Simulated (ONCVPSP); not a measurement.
**Bi (Z = 83) ONCV: all-electron and pseudo phase curves**

Bi, optimised norm-conserving Vanderbilt (ONCV), made with ONCVPSP 4.0.1 (PBE, scalar-relativistic). Core [Xe] 4f14 5d10, reference 6s2 6p3. Waves: 6s: rc 2.05 bohr, ncon 4, nbas 8, qcut 3.5 1/bohr, 2 projectors, debl 2.6 Ha; 6p: rc 1.85 bohr, ncon 4, nbas 8, qcut 4.3 1/bohr, 2 projectors, debl 3.1 Ha. Local part: polynomial inside 1.50 bohr (lpopt 5, dvloc0 0 Ha). Core correction: Teter function, fcfact 3.75, rcfact 1.65.

The phase is arctan(r·R′/R) of the radial function R(r), unwrapped; energies in Ha, scanned from -2 to 5 Ha. A pole is an energy at which the radial function vanishes at the test radius. The pseudo phase is shifted by a multiple of π to meet the all-electron one at the reference energy, and phase errors are pseudo minus all-electron; the curves can meet again beyond the range given. Levels narrower than the energy grid can be missing from the lists of poles.

| channel | radius (bohr) | reference energy (Ha) | poles, all-electron | poles, pseudo | unbroken range about the reference energy with phases within 0.05 rad | phase error 1 Ha above the reference energy (rad) |
| --- | --- | --- | --- | --- | --- | --- |
| s | 2.08 | -0.53 | 1.17 | -1.73, 1.17 | -1.7 to 3.9 | -0.000 |
| p | 1.88 | -0.17 | 3.83 | 0.08, 3.86 | -2.0 to 0.0 | -3.110 |

Note: ghosts flagged at negative energy: s at -47.3 eV, p at -1160.2 eV; GHOST(+) flagged for p at 2.33 eV. A true bound ghost makes a file unfit for plane-wave use.

Phases in the p channel:

```tsv
E (Ha)	all-electron	pseudo
-1.98	1.226	1.176
-1.62	1.160	1.117
-1.26	1.069	1.032
-0.90	0.929	0.899
-0.54	0.692	0.675
-0.18	0.269	0.269
0.18	-0.324	-3.337
0.54	-0.800	-3.888
0.90	-1.072	-4.186
1.26	-1.229	-4.356
1.62	-1.327	-4.462
1.98	-1.395	-4.533
2.34	-1.444	-4.585
2.70	-1.483	-4.625
3.06	-1.515	-4.657
3.42	-1.543	-4.684
3.78	-1.568	-4.707
4.14	-1.591	-4.728
4.50	-1.614	-4.748
4.86	-1.637	-4.766
```

Cost: the ONCVPSP run behind this needed 2.7 s (wall time) on one thread (processor not recorded).
